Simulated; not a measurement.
SiH2Me(nBu) (C₅H₁₄Si). Charge 0, multiplicity 1. Geometry PBE-D4/def2-SVP, basis def2-TZVP.

```tsv
run	HOMO (eV)	LUMO (eV)
A	-10.82	2.99
B	-8.12	0.94
C	-6.87	0.15
D	-7.12	0.68
E	-9.50	1.73
```

LC-ωPBE has ω = 0.4 bohr⁻¹. Another isomer (singlet) lies 0.90 eV lower at PBE0-D4/def2-TZVP; other spin states weren't run for this one.

Q: The runs used CAM-B3LYP, LC-ωPBE, PBE, PBE0, r2SCAN. Estimate which is which.

A: A LC-ωPBE (range-separated); B PBE0 (25 % exact exchange); C PBE (0 % exact exchange); D r2SCAN (0 % exact exchange); E CAM-B3LYP (range-separated). Exact exchange lowers occupied and raises empty levels; among semilocal functionals meta-GGAs tend to open the gap a little, and such runs are hard to tell apart. The gap grows from 7.02 eV (PBE) to 13.81 eV (LC-ωPBE).

Run times: 5 timed runs behind this (inputs of 20 atoms) needed 3.8 to 6 s of wall time each (median 5.5 s), on 4 threads of Arm Neoverse V1. The hosts were shared with other jobs. The program was a development build.
